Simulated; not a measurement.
The input (input.yaml):

```yaml
crystal:
  periodic: [false, false, false]
  atoms:
    - { symbol: B, position_ang: [-0.506712, 1.759447, -1.322202] }
    - { symbol: O, position_ang: [0.118826, 0.730968, -0.726546] }
    - { symbol: Al, position_ang: [0.908308, -0.596679, 0.055601] }
    - { symbol: B, position_ang: [-0.191908, -1.616773, 1.560776] }
    - { symbol: H, position_ang: [-1.178919, 1.55705, -2.32666] }
    - { symbol: H, position_ang: [-0.39947, 2.885715, -0.851257] }
    - { symbol: H, position_ang: [2.391286, -0.892913, -0.461928] }
    - { symbol: H, position_ang: [-0.906106, -2.5753, 1.317701] }
    - { symbol: H, position_ang: [-0.147003, -1.297914, 2.737314] }
basis:
  gaussian: { orbitals: def2-SVP }
hamiltonian:
  xc: pbe
  dispersion: d4
neb:
  order_check: false
  images: 9
  f_tol: 0.5
  max_iterations: 60
  initial_path: idpp
  final_atoms:
    - { symbol: B, position_ang: [-0.50538737, 1.76303796, -1.3245013] }
    - { symbol: O, position_ang: [0.1128637, 0.73252696, -0.72469337] }
    - { symbol: Al, position_ang: [0.90300707, -0.5965407, 0.05637646] }
    - { symbol: B, position_ang: [-0.19129295, -1.6206968, 1.56430251] }
    - { symbol: H, position_ang: [-1.17568542, 1.56184347, -2.3304779] }
    - { symbol: H, position_ang: [-0.39304384, 2.88966302, -0.85560982] }
    - { symbol: H, position_ang: [2.38576531, -0.89108522, -0.46644194] }
    - { symbol: H, position_ang: [-0.13599058, -1.31070817, 2.74284726] }
    - { symbol: H, position_ang: [-0.91193394, -2.57443952, 1.3209971] }
```

Run as:

```bash
$ dft run input.yaml --threads 1 --pin off --max-ram 2048MiB --backend cpu --events-out ev --progress --plain --runs-dir out
```

Hardware: 1 thread of Intel(R) Xeon(R) Processor @ 2.50GHz (Skylake/Cascade Lake), with other jobs on the host.

**Question.** Roughly how long does this run take, and how much memory?

**Answer.** 120 s, with a peak of 0.13 GiB, for 2 band iterations.
